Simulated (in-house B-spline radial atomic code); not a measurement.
Mt²⁺. Computed with a B-spline radial atomic code. Model: all-electron spherical atom, spin shells full or empty, radial basis limit, no spin-orbit coupling, Breit or QED, empty-state partial waves extrapolated as (l+1/2)^-4, RPA, G0W0 and static COHSEX of the highest shell as one setting changes (uncorrelated shells keep exact exchange).

Configuration taken from the isoelectronic series.

Without the two-electron picture change, core correlation of heavy ions comes too large.

Given: element Mt; charge 2; filled core Rn; hamiltonian one-electron scalar X2C; mean-field start PBE; highest l of empty states 9; nuclear rms radius 6.0196 fm; highest mean-field shell 7s down.

Shell: 5f 7 7, 6d 5 0, 7s 1 1 (electrons up and down).

| lowest nl shells left uncorrelated | RPA correlation energy (hartree) | G0W0 level (eV) | G0W0 minus most complete (meV) | COHSEX level (eV) | removal by RPA minus most complete (meV) |
| --- | --- | --- | --- | --- | --- |
| 0 | -10.471 | -28.381 | 0 | -32.171 | 0 |
| 1 | -10.054 | -28.381 | 0.1 | -32.17 | 0 |
| 2 | -9.802 | -28.381 | -0.3 | -32.171 | 0.4 |
| 3 | -9.1002 | -28.38 | 0.3 | -32.17 | -0.1 |
| 4 | -8.8882 | -28.382 | -1.2 | -32.174 | 1.5 |
| 5 | -8.2219 | -28.381 | -0.6 | -32.174 | 0.9 |
| 6 | -7.088 | -28.377 | 3.3 | -32.167 | -2 |
| 7 | -6.8952 | -28.383 | -2.3 | -32.181 | 3.3 |
| 8 | -6.3036 | -28.382 | -1.7 | -32.183 | 2.4 |
| 9 | ? | ? | ? | ? | ? |
| 10 | ? | ? | ? | ? | ? |
| 11 | -3.5614 | -28.351 | 29.5 | -32.147 | -16.2 |
| 12 | -3.0603 | -28.354 | 26.4 | -32.163 | -14.9 |
| 13 | -2.1537 | -28.331 | 50.1 | -32.114 | -40.6 |
| 14 | -1.9646 | -28.365 | 16.1 | -32.192 | -11.8 |
| 15 | -1.3324 | -28.214 | 166.8 | -32.129 | -194.6 |
| 16 | -0.29021 | -27.851 | 529.4 | -31.562 | -461.1 |
| 17 | -0.075123 | -27.008 | 1372.4 | -30.234 | -1629.6 |

Question: What follows for lowest nl shells left uncorrelated = 10?

Answer: RPA correlation energy -3.7143 hartree; G0W0 level -28.34 eV; G0W0 minus most complete 40.9 meV; COHSEX level -32.119 eV; removal by RPA minus most complete -27.3 meV.

Question: What follows for lowest nl shells left uncorrelated = 9?

Answer: RPA correlation energy -5.2498 hartree; G0W0 level -28.373 eV; G0W0 minus most complete 8 meV; COHSEX level -32.168 eV; removal by RPA minus most complete -6.8 meV.

Run times: 18 timed runs behind this took 3.8 to 32 s of wall time each (median 16 s), on one thread of Intel Xeon Platinum 8259CL (Skylake/Cascade Lake). The hosts were shared with other jobs, which can slow a run.
